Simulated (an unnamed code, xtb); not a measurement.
System: BH, net charge 0, triplet state. 
Geometry from a B3LYP-D3(BJ)/def2-TZVP (unnamed code) optimisation:
```xyz
2

B      0.0000     0.0000    -0.1987
H      0.0000     0.0000     0.9933
```
Charge 0, spin multiplicity 3.

Harmonic wavenumbers from GFN2-xTB (xtb, at its own minimum), cm⁻¹: 2738.

Task: Give the harmonic wavenumbers at B3LYP-D3(BJ)/def2-TZVP (unnamed code, finite differences of forces, unscaled).

Result: 2619 cm⁻¹. Zero-point energy 3.7 kcal/mol.

Task: From these and the geometry, give the ideal-gas thermochemistry at 298.15 K and 1 atm (rigid rotor, harmonic oscillator).

Result: Point group C∞v, rotational symmetry number 1. Rotational constants 385.8, 385.8 GHz. S(trans) 33.35, S(rot) 7.51, S(vib) 0.00, S(elec, spin only) 2.18, S 43.0 cal/(mol K). H(298) - H(0) 2.07 kcal/mol; G - E(el) -7.0 kcal/mol.
